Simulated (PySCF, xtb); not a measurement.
Ga(H)3(OH2) (GaH5O), SMILES O.[GaH3] (of its parts, which are bonded in the computed structure), neutral, multiplicity 1.

Harmonic wavenumbers (cm⁻¹) from GFN2-xTB (xtb) at its own minimum, in rising order: 91, 180, 188, 254, 399, 451, 607, 701, 716, 1421, 1658, 1739, 1759, 3498, 3505.

Q: What does B3LYP-D3(BJ)/def2-TZVP run with PySCF give at its own minimum? (An estimate is asked for; the answer gives what the named calculation found.)

A: 65, 244, 335, 366, 493, 620, 753, 754, 755, 1617, 1902, 1910, 1949, 3766, 3864. Paired by order, the mean absolute difference is 152 cm⁻¹ and the zero-point energies are 24.5 and 27.7 kcal/mol.
